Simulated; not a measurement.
Er II, 67 electrons, occupied as [Xe] 4f12 6s1 (the NIST ground configuration). Calculated with a radial shooting solver on a logarithmic mesh with Libxc functionals: Dirac Kohn-Sham, exchange-only LDA, spin-unpolarised, spherical densities, point nucleus; open shells fill j = l - 1/2 first.

Normalised radial functions P(r) = r R(r) (large component), r in bohr:

r	5s1/2	4f7/2
0.002942	0.1080	0.0000
0.003425	0.1186	0.0000
0.003988	0.1292	0.0000
0.004642	0.1395	0.0000
0.005448	0.1496	0.0000
0.006342	0.1578	0.0000
0.007383	0.1637	0.0000
0.008595	0.1665	0.0000
0.01009	0.1647	0.0000
0.01174	0.1571	0.0001
0.01367	0.1423	0.0001
0.01591	0.1192	0.0002
0.01853	0.0866	0.0004
0.02174	0.0416	0.0007
0.02531	-0.0106	0.0012
0.02946	-0.0698	0.0021
0.0343	-0.1320	0.0036
0.03993	-0.1908	0.0060
0.04686	-0.2394	0.0103
0.05455	-0.2623	0.0168
0.06351	-0.2520	0.0271
0.07393	-0.2006	0.0429
0.08607	-0.1063	0.0664
0.101	0.0307	0.1029
0.1176	0.1759	0.1520
0.1369	0.3034	0.2186
0.1594	0.3753	0.3051
0.1855	0.3579	0.4123
0.2177	0.2259	0.5450
0.2535	0.0088	0.6834
0.2951	-0.2461	0.8226
0.3435	-0.4619	0.9481
0.3999	-0.5592	1.0445
0.4693	-0.4782	1.1003
0.5463	-0.2283	1.1037
0.636	0.1338	1.0607
0.7404	0.5188	0.9795
0.8619	0.8350	0.8716
1.011	1.0231	0.7427
1.178	1.0432	0.6175
1.371	0.9319	0.4986
1.596	0.7400	0.3917
1.873	0.5134	0.2956
2.18	0.3220	0.2205
2.538	0.1785	0.1602
2.955	0.0865	0.1133
3.44	0.0360	0.0775
4.037	0.0119	0.0498
4.699	0.0034	0.0310
5.471	0.0008	0.0181
6.369	0.0001	0.0097
7.414	0.0000	0.0047
8.701	0.0000	0.0019
10.13	0.0000	0.0007
11.79	0.0000	0.0002

5s1/2: eigenvalue -57.187 eV, 4 radial nodes at r = 0.0246, 0.0977, 0.255, 0.603 bohr, <r> = 1.25 bohr, 90 % of the charge inside 1.82 bohr. 4f7/2: eigenvalue -7.983 eV, 0 radial nodes, <r> = 0.843 bohr, 90 % of the charge inside 1.49 bohr.

The calculation behind this took 0.16 s (wall time) on one thread of AMD EPYC 7R43. The host was shared with other jobs, which can slow a run.
